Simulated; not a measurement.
# A correction line for wB97X-V/def2-TZVPP: vertical ionisation energy

The vertical ionisation energy (cation less neutral) in eV of 8 molecular compounds of Cd: x at wB97X-V/def2-TZVPP, y at CCSD(T)/def2-TZVPP. Shapes, held fixed at every level: PBE0-D4/def2-TZVP. Flexible molecules stand in one conformer, not always the lowest. Programs: an electronic-structure code.

| molecule | x (eV) | y (eV) |
| --- | --- | --- |
| C2H7CdNO (SMILES C[N](C)[Cd][OH]) | 7.72 | 7.75 |
| C3H8CdO2 (SMILES CC(C)[O][Cd][OH]) | 9.24 | 9.31 |
| Cd(NH2)Cl | 9.66 | 9.58 |
| Cd(SH)F | 10.01 | 9.93 |
| Cd(OH)2 | 10.71 | 10.62 |
| Cd(OH)Cl | 10.90 | ? |
| CdBrF (SMILES [F][Cd][Br]) | 11.13 | 11.03 |
| CdCl2 (SMILES [Cl][Cd][Cl]) | 11.57 | 11.40 |

Task: Fit y = c + s·x to the known rows and predict y for Cd(OH)Cl.

Result: 
1. Means of the 7 rows: x = 10.0057, y = 9.946.
2. Σ(Δx)² = 10.137, Σ(Δx·Δy) = 9.6008, so the slope is 9.6008/10.137 = 0.9471.
3. Intercept: 9.946 − (0.9471) × 10.0057 = 0.470. The largest residual of the fit is 0.089.
4. Cd(OH)Cl: 0.470 + 0.9471 × 10.90 = 10.79 eV.

CCSD(T)/def2-TZVPP gives 10.81 eV, so the prediction is off by -0.02 eV, within the largest residual. Uncorrected, wB97X-V/def2-TZVPP misses it by +0.09 eV, and the other rows by 0.09 on average. The line overshoots: the miss goes from +0.09 to -0.02. Left out in turn, the other rows are missed by 0.05 eV on average. Cations run unrestricted. For atoms past krypton def2 sets carry core potentials with scalar relativity. Relativity is left out for Br. Outer-core shells of Br, Cd are correlated, in sets that cover them unevenly.

Time and hardware: 16 timed runs behind this (inputs of 3 to 14 atoms) took 1.2 s to 10 min of wall time each (median 7 s), on 2 to 4 threads of various AMD EPYC and Arm Neoverse processors (where recorded), plus one NVIDIA H100 GPU for 3 of the runs. Some hosts and some GPUs were shared with other jobs. The program was a development build.
